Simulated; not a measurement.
**One elementary step**

Start structure (SiH5Cl2OF, closed shell), relaxed at PBE0-D4/def2-TZVP:

Si1  (-0.603, -0.844, -0.990)
H2  (0.555, -0.147, -1.561)
Cl3  (-0.948, -2.477, -2.189)
Cl4  (-0.085, -1.641, 0.864)
H5  (-1.888, -0.143, -0.883)
H6  (0.617, 1.574, 0.673)
O7  (-0.229, 1.563, 0.205)
H8  (1.480, -0.269, 1.450)
F9  (1.979, 0.511, 1.590)
H10  (-0.879, 1.873, 0.841)
(Å)

The step: SiH₂Cl₂ ([Cl][SiH2][Cl]) + H₂O + HF → SiH₂Cl₂O ([OH][SiH]([Cl])[Cl]) + HF + H₂; bonds formed: Si1–O7, H2–H8, H6–F9; bonds broken: Si1–H2, H6–O7, H8–F9. Computed with an electronic-structure code (basis: def2-TZVPP and def2-QZVPP); correlated methods freeze the cores. Extrapolation: Hartree–Fock as exp(−7.88 √X), correlation as X^−2.97. Energies below are by CCSD(T) at an estimated basis limit (MP2 extrapolated from triple and quadruple zeta, plus CCSD(T) − MP2 in triple zeta).

(1) What are the electronic barrier and the energy of the step, from the start structure to the end structure? (To be estimated.)

The T1 diagnostic stays at or below 0.011.

Results:

(1) By the calculation: Barrier 1.361 eV; step energy -0.811 eV (downhill); reverse barrier, their difference, 2.173 eV. Barrier and step energy count from the start structure, the reverse barrier from the end structure.

The saddle point: One imaginary mode of 1147i cm⁻¹.
| pair | start (Å) | saddle (Å) | end (Å) |
| --- | --- | --- | --- |
| Si1–O7 | 2.71 | 1.78 | 1.64 |
| H2–H8 | 3.15 | 0.98 | 0.75 |
| H6–F9 | 1.96 | 1.22 | 0.94 |
| Si1–H2 | 1.47 | 1.68 | 4.57 |
| H6–O7 | 0.97 | 1.12 | 1.73 |
| H8–F9 | 0.94 | 1.17 | 2.83 |

Zero-point energy (harmonic, PBE0-D4): ZPE is 1.554 eV at the start and 1.482 eV at the saddle, so the barrier goes from 1.361 to 1.289 eV.

Labels in which every atom is bracketed show which atoms are joined, not bond orders.

For scale, one of the runs: CCSD(T)/def2-TZVPP, 258 basis functions, launched by `dft run in.yaml --threads 8 --pin off --events-out ev --progress --plain --max-ram 19148MiB`. Time: 82 s of wall clock on 8 CPU threads of an Intel Xeon Platinum 8259CL; the host was shared. Peak host memory: 5.8 GiB.
